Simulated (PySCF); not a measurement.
**Spin-rotation constants: SMILES C#Cc1cccc2c1C=CC2, C11H8**

Geometry:
```csv
atom,x (Å),y (Å),z (Å)
C1,-3.312,1.588,-0.593
C2,-2.400,0.848,-0.343
C3,-1.335,-0.034,-0.048
C4,-1.590,-1.359,0.314
C5,-0.555,-2.229,0.605
C6,0.771,-1.814,0.544
C7,1.035,-0.509,0.188
C8,-0.005,0.384,-0.108
C9,0.575,1.668,-0.444
C10,1.908,1.587,-0.364
C11,2.341,0.211,0.041
H12,-4.108,2.236,-0.812
H13,-2.615,-1.698,0.366
H14,-0.782,-3.248,0.883
H15,1.572,-2.502,0.772
H16,-0.008,2.532,-0.712
H17,2.614,2.375,-0.555
H18,2.979,-0.250,-0.716
H19,2.906,0.225,0.976
```

Method: GIAO BP86/cc-pVDZ magnetisability, rotational g tensor and spin-rotation constants, non-relativistic, gas phase in PySCF. Geometry: GFN2-xTB.

Give the nuclear spin-rotation constants along the inertial axes (H = +C I·J) beside the isotropic shieldings.

Rotational constants 1.7644, 1.1478, 0.6984 GHz. A star marks the isotopologue with that one atom substituted, in its own axes.
| atom | isotope | Caa (kHz) | Cbb (kHz) | Ccc (kHz) | mean (kHz) | σ (ppm) |
| --- | --- | --- | --- | --- | --- | --- |
| H12 | 1H | -0.008 | -0.084 | -0.081 | -0.058 | 29.0 |
| H13 | 1H | 0.131 | -0.068 | -0.072 | -0.003 | 24.2 |
| H14 | 1H | -0.190 | 0.131 | -0.070 | -0.043 | 24.6 |
| H15 | 1H | 0.071 | -0.036 | -0.070 | -0.012 | 24.4 |
| H16 | 1H | -0.047 | 0.050 | -0.076 | -0.025 | 24.4 |
| H17 | 1H | -0.079 | 0.059 | -0.079 | -0.033 | 25.1 |
| H18 | 1H | -0.071 | -0.125 | -0.013 | -0.069 | 28.3 |
| H19 | 1H | -0.070 | -0.125 | -0.013 | -0.069 | 28.3 |
| C1 | 13C* | 0.275 | 0.257 | 0.198 | 0.243 | 115.4 |
| C2 | 13C* | 0.177 | 0.272 | 0.237 | 0.229 | 113.6 |
| C3 | 13C* | 0.671 | 0.379 | 0.074 | 0.375 | 83.5 |
| C4 | 13C* | 0.757 | 0.402 | 0.077 | 0.412 | 66.9 |
| C5 | 13C* | 0.558 | 0.503 | 0.070 | 0.377 | 74.1 |
| C6 | 13C* | 0.693 | 0.408 | 0.071 | 0.391 | 75.5 |
| C7 | 13C* | 0.775 | 0.460 | 0.082 | 0.439 | 53.0 |
| C8 | 13C* | 0.680 | 0.522 | 0.092 | 0.431 | 50.0 |
| C9 | 13C* | 0.547 | 0.511 | 0.102 | 0.386 | 64.8 |
| C10 | 13C* | 0.572 | 0.512 | 0.095 | 0.393 | 62.5 |
| C11 | 13C* | 0.325 | 0.165 | 0.117 | 0.202 | 153.0 |

For the geometry as given, no vibrational averaging.

Timing: the PySCF run behind this (19 atoms in its input) needed 2.4 min of wall time on one thread of AMD EPYC, with a peak memory of 0.84 GiB. The host was shared with other jobs, which can slow a run.
